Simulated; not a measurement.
Correlation energies from several functionals, in hartree. Species: Zn2+ [Ar] 3d10; In8+ [Kr] 4d5; Og [Rn] 5f14 6d10 7s2 7p6; Os3+ [Xe] 4f14 5d5. Calculated with a radial shooting solver on a logarithmic mesh with Libxc functionals: non-relativistic Kohn-Sham, exchange-only LDA, spin-polarised, spherical densities, point nucleus. Every spin shell is full or empty, so the densities are truly spherical. Functionals are evaluated on that one density, not self-consistently.

| functional | Zn2+ | In8+ | Og | Os3+ |
|---|---|---|---|---|
| PW92 | -2.5707 | -4.1396 | -12.883 | -7.6514 |
| PZ | -2.5663 | -4.1314 | -12.904 | -7.6509 |
| Wigner | -1.5009 | -2.1378 | -6.4039 | -3.8653 |
| Chachiyo | -2.5320 | -4.0827 | -12.758 | -7.5635 |
| PBE | -1.3567 | -2.2295 | -7.8537 | -4.4679 |
| PBEsol | -1.5521 | -2.5322 | -8.7195 | -5.0058 |
| P86 | -1.5350 | -2.5395 | -8.7804 | -5.0159 |
| PW91 | -1.4741 | -2.4286 | -8.3857 | -4.8011 |
| AM05 | -2.3696 | -3.8559 | -12.232 | -7.2088 |
| revTPSS | -1.3796 | -2.2556 | -7.9026 | -4.4988 |
| r2SCAN | -1.3711 | -2.2253 | -7.9113 | -4.5178 |
| B95 | -1.6288 | -2.7777 | -9.8514 | -5.5486 |

Time and hardware: 4 timed runs behind this took 0.14 to 0.33 s of wall time each, on one thread (processor not recorded).
